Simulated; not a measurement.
Species: H$_{4}$AlBN, SMILES `[BH2][Al-][NH2]` (charge -1, multiplicity 3).

**Question.** Give a relaxed geometry from the program with PBE0-D3(BJ)/def2-TZVPD.

**Answer.** This is not unique; one that fits is the end point of this relaxation (other conformers can exist; outside a Z-matrix the atoms follow the SMILES, hydrogens last).
Z-matrix (Å, degrees):
```
Al
N 1 1.8308
H 2 1.0073 1 125.81
H 2 1.0112 3 110.19 1 -179.75
B 1 2.0633 2 123.67 3 -179.92
H 5 1.2102 1 123.40 2 179.93
H 5 1.2176 6 117.40 1 179.98
```
